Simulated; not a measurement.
Task: Coulomb parameter of the 4d shell of the technetium ion Tc3+ in the model configuration [Kr] 4d2.5 5s1.5, as a second difference U = [E(n + 0.25) + E(n - 0.25) - 2 E(n)] / (0.25)^2 with all orbitals relaxed. "Bare": the charge of the atom changes with n. "Screened": the 5s shell takes up the change at fixed total charge, which measures U(4d,4d) + U(5s,5s) - 2 U(4d,5s). All-electron calculation, scalar-relativistic Kohn-Sham, BLYP, spin-unpolarised, spherical densities, finite nucleus; Fermi nuclear charge, rms radius 4.4112 fm. Program: a radial shooting solver on a logarithmic mesh with Libxc functionals. Estimate both.

Result: U(bare) = 13.866 eV, U(screened by 5s) = 1.997 eV, against the Slater integral F0(4d,4d) = 16.910 eV with frozen orbitals.

Timing: 5 timed runs behind this took 0.1 to 0.11 s of wall time each (median 0.1 s), on one thread (processor not recorded).
